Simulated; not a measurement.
Consider the formal exchange of groups at the Si–Si bond: `CS[SiH2][SiH3]` + `CC=C=N` → `CS[SiH3]` + `CC([SiH3])=C=N`.

Isolated molecules relaxed with PBE0-D4/def2-TZVP; ΔE leaves out vibrations. CCSD(T)/CBS adds triple-zeta CCSD(T) − MP2 to the extrapolated MP2 energy (def2 sets, frozen cores). Each species was taken in one conformer, which may not be the lowest.

`CS[SiH2][SiH3]`:

Z-matrix (Å, degrees):
```
C
S 1 1.816
H 1 1.090 2 111.0
H 1 1.090 2 111.0 3 -122.6
H 1 1.090 2 106.8 3 118.7
Si 2 2.128 1 100.1 3 61.3
Si 6 2.338 2 107.2 1 -179.9
H 6 1.491 2 110.5 1 -59.0
H 6 1.491 2 110.5 1 59.2
H 7 1.486 6 110.2 2 -59.9
H 7 1.488 6 109.4 2 -179.7
H 7 1.486 6 110.2 2 60.6
```

`CC=C=N`:

Cartesian coordinates in Å:
```
C -0.886 0.507 0.804
C -0.384 -0.391 -0.285
C 0.816 -0.318 -0.795
N 1.893 -0.167 -1.351
H -1.164 -0.065 1.694
H -0.130 1.236 1.096
H -1.774 1.057 0.478
H -1.038 -1.161 -0.684
H 2.667 -0.698 -0.957
```

`CS[SiH3]`:

Cartesian coordinates in Å:
```
C -0.010 0.234 -1.506
S -0.333 -1.200 -0.438
Si -0.007 -0.292 1.454
H -0.714 1.041 -1.302
H -0.147 -0.102 -2.533
H 1.012 0.591 -1.384
H -0.236 -1.348 2.470
H -0.945 0.842 1.674
H 1.381 0.233 1.565
```

`CC([SiH3])=C=N`:

```xyz
12

C    -1.538   -0.318   -0.349
C    -0.082    0.034   -0.168
Si    0.913   -0.690    1.220
C     0.540    0.858   -0.970
N     1.170    1.523   -1.775
H    -2.124   -0.029    0.529
H    -1.968    0.178   -1.220
H    -1.661   -1.397   -0.481
H     0.301   -0.338    2.532
H     2.302   -0.169    1.164
H     0.928   -2.176    1.121
H     1.218    2.524   -1.603
```

```json
{"species": "`CS[SiH2][SiH3]`", "MP2/def2-QZVPP energy (Eh)": "-1018.67505"}
{"species": "`CC=C=N`", "MP2/def2-QZVPP energy (Eh)": "-171.71728"}
{"species": "`CS[SiH3]`", "MP2/def2-QZVPP energy (Eh)": "-728.42723"}
{"species": "`CC([SiH3])=C=N`", "MP2/def2-QZVPP energy (Eh)": "-461.97505"}
```

**Question.** Work out ΔE.

**Answer.** ΔE = (-728.42723) + (-461.97505) − (-1018.67505) − (-171.71728) = -0.00995 Eh = -0.27 eV. CCSD(T)/CBS gives -0.16 eV.

Largest T1 diagnostic among the species: 0.014.

Wall-clock times of runs on species here (9 to 12 atoms): MP2/def2-QZVPP single point (4 runs), 6.5 to 23 s each; PBE0-D4/def2-TZVP relaxation (4 runs), 6.5 to 33 s each; PBE0-D4/def2-TZVP vibrational analysis (3 runs), 39 s to 1.7 min each. They ran on 2 to 4 threads of Arm Neoverse V1 or Arm Neoverse V2 (where recorded). Some hosts were shared with other jobs. The program was a development build.
